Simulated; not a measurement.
Results of a calculation; reference values are marked as such.
Ac LXXIV, 16 electrons, occupied as [Ne] 3s2 3p4.

Level of theory: Dirac Kohn-Sham, BLYP, spin-unpolarised, spherical densities, point nucleus; open shells fill j = l - 1/2 first (a radial shooting solver on a logarithmic mesh with Libxc functionals).

Energy parts (eV):
| part | energy |
|---|---|
| total | -520360.81 |
| kinetic | 658685.90 |
| electron-nucleus | -1218354.96 |
| Hartree | 45247.56 |
| exchange-correlation | -5939.31 |

Orbitals (lengths in bohr, moments of r in powers of bohr; <r^-3> diverges for s and p1/2):
orbital  occ.  eigenvalue (eV)  <r^-3>
1s1/2       2        -113403.0       -
2s1/2       2        -25982.66       -
2p1/2       2        -25327.52       -
2p3/2       4        -22011.20   32070
3s1/2       2        -10353.98       -
3p1/2       2        -10111.29       -
3p3/2       2        -9222.108    9342
3d3/2       0        -8918.601    1704
3d5/2       0        -8721.095    1339
4s1/2       0        -5483.136       -
4p1/2       0        -5377.506       -
4p3/2       0        -5034.122    3714
4f5/2       0        -4716.943   178.0
4f7/2       0        -4684.412   167.4

The highest occupied level is 3p3/2 at -9222.1 eV. The density falls to 0.001 e/bohr^3 at r = 0.47 bohr.

Run time: the calculation behind this needed 0.08 s (wall time) on one thread of AMD EPYC 7R43. The host was shared with other jobs, which can slow a run.
